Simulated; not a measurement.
Kinetic energies: the exact non-interacting value of the Kohn-Sham orbitals and orbital-free approximations, as 100 (|E| - |E exact|)/|E exact|, negative where the magnitude is too small. Species: Ba2+ [Xe]; O+ [He] 2s2 2p3; No2+ [Rn] 5f14. Method: non-relativistic Kohn-Sham, PBE, spin-polarised, spherical densities, point nucleus; computed with a radial shooting solver on a logarithmic mesh with Libxc functionals. Every spin shell is full or empty, so the densities are truly spherical. Functionals are evaluated on that one density, not self-consistently.

| functional | Ba2+ | O+ | No2+ |
|---|---|---|---|
| exact (hartree) | 7882.52 | 74.3334 | 32788.0 |
| Thomas-Fermi | -5.15 | -8.93 | -4.26 |
| TF + vW | +34.90 | +69.73 | +28.35 |
| TF + vW/9 | -0.70 | -0.19 | -0.63 |
| TF + vW/5 | +2.86 | +6.80 | +2.27 |
| Thakkar | -0.64 | +0.18 | -0.84 |
| LKT | +18.35 | +43.37 | +14.53 |
| PG1 | +14.38 | +36.59 | +11.30 |
| Ernzerhof | -0.44 | +1.20 | -0.45 |

Run times: 3 timed runs behind this took 0.15 to 0.49 s of wall time each, on one thread (processor not recorded).
